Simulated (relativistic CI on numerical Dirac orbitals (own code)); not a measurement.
Sg15+: q coefficients and field-shift factors

These numbers are calculated, not measured: Dirac-Coulomb-Breit CI, separate exchange-only KLI orbitals for each configuration, derivatives by finite differences, unscaled Slater integrals, QED left out (own radial code, finite nucleus).

Configuration list (outside the closed core [Xe] 4f14 5d10 6p6): 5f5 6s2, 5f4 6s2 7s, 5f3 6s2 7s2, 5f4 6s 7s2, 5f5 7s2. Levels of other configurations are missing.

With x = (α/α₀)² − 1 an excitation energy changes as ω = ω₀ + qx; K = 2q/ω₀ is the relative enhancement. Terms are leading LS components, so labels can repeat. The field-shift factor is F = δν/δ⟨r²⟩ for the transition from the lowest level.

Lowest level 5f5 6s2 4G°_5/2.

```
           Level  ω₀ (cm⁻¹)  q (cm⁻¹)     K  F (GHz/fm²)
 5f5 6s2 6H°_7/2    23891.3     31130  2.61         13.7
 5f5 6s2 6H°_5/2    29682.2     27650  1.86         13.4
 5f5 6s2 6F°_3/2    32056.9     28990  1.81         14.2
 5f5 6s2 6F°_1/2    36001.8     33080  1.84         16.2
 5f5 6s2 6H°_9/2    38378.4     40410  2.11         18.9
5f5 6s2 2L°_15/2    44182.6     26620   1.2         15.3
5f5 6s2 6H°_11/2    45543.2     37550  1.65           19
 5f5 6s2 6F°_7/2    46774.9     41630  1.78         20.5
5f5 6s2 4I°_13/2    49056.4     34220   1.4         18.5
 5f5 6s2 6F°_9/2    56205.5     41000  1.46         21.7
 5f5 6s2 6F°_5/2    61696.6     48890  1.58         25.1
5f5 6s2 4G°_11/2    64715.0     46420  1.43         24.7
 5f5 6s2 4I°_9/2    66863.6     51530  1.54         26.7
 5f5 6s2 4P°_5/2    67145.4     48120  1.43         25.6
 5f5 6s2 4F°_3/2    68613.6     58090  1.69         29.2
5f5 6s2 4M°_15/2    68712.6     60620  1.76           30
5f5 6s2 4K°_11/2    70222.4     55300  1.57         28.4
5f5 6s2 6H°_13/2    71019.1     60670  1.71         30.4
 5f5 6s2 2P°_1/2    74325.1     51550  1.39         27.8
 5f5 6s2 6P°_3/2    74413.9     37800  1.02         23.2
5f5 6s2 4M°_17/2    76769.9     57030  1.49           30
 5f5 6s2 4H°_7/2    76775.0     56280  1.47         29.7
 5f5 6s2 4G°_7/2    80080.9     50240  1.25         28.2
```

At this charge energies of transitions that change n are usually good to better than 1 %, and those within a shell (Δn = 0) to a few per cent. Terms inside the open d or f shell come out 10 to 20 % too wide with unscaled integrals. Levels and lines within the n = 5 or 6 shells can be off by up to 10 % or somewhat more, and those that change n by about 2 %, since core polarisation is missing.
